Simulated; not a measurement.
Stretching the Si4–H5 bond in GaH5Si (SMILES [SiH3][GaH2]) (multiplicity 1 held, fragments rigid). Energies count from the point at 1.488 Å.
Geometry at that point (charge 0, multiplicity 1):
```xyz
7

Ga     0.021    -0.380    -0.730
H     -1.289    -0.516    -1.595
H      1.359    -0.963    -1.325
Si    -0.039     0.733     1.421
H     -0.049     2.204     1.201
H      1.134     0.411     2.271
H     -1.269     0.388     2.179
```

Restricted levels (R-, RO-) in cc, def2 and unpolarised 6-31G sets keep to the state of the molecule at rest. Active spaces are followed from a long bond inwards. Curves can end on different states.

Correlated levels freeze the cores. Filled d and f shells under p-block atoms count as core.

Programs: an electronic-structure code.

R-PBE/def2-TZVPP gives 111.22 kcal/mol for the energy at R = 4.761 Å.

Question: Predict the shift from PBE, with its sign, for: R-r2SCAN/def2-TZVPP, R-wB97X-V/def2-TZVPP, R-MP2/def2-TZVPP, R-CCSD(T)/def2-TZVPP, SC-NEVPT2 on CASSCF(2,2)/def2-TZVPP, FIC-MRCISD+Q on CASSCF(2,2)/def2-TZVPP.

Answer: R-r2SCAN/def2-TZVPP 8.63; R-wB97X-V/def2-TZVPP 40.00; R-MP2/def2-TZVPP 10.70; R-CCSD(T)/def2-TZVPP -35.95; SC-NEVPT2 on CASSCF(2,2)/def2-TZVPP -26.61; FIC-MRCISD+Q on CASSCF(2,2)/def2-TZVPP -22.77 kcal/mol. 3 of 6 lie above PBE; the widest gap is to R-wB97X-V/def2-TZVPP. At this length R-CCSD(T) falls below both multireference levels because coupled cluster on a closed-shell reference breaks down as the bond breaks: its value is a failure of the method, not the bond's true energy.

Doubts at one or more of the structures used: a restricted determinant that unrestricted orbitals would lower (R-PBE/def2-TZVPP, R-r2SCAN/def2-TZVPP, R-wB97X-V/def2-TZVPP, R-MP2/def2-TZVPP, R-CCSD(T)/def2-TZVPP); other coupled-cluster roots lie near (R-CCSD(T)/def2-TZVPP); T1 above 0.05 (R-CCSD(T)/def2-TZVPP).
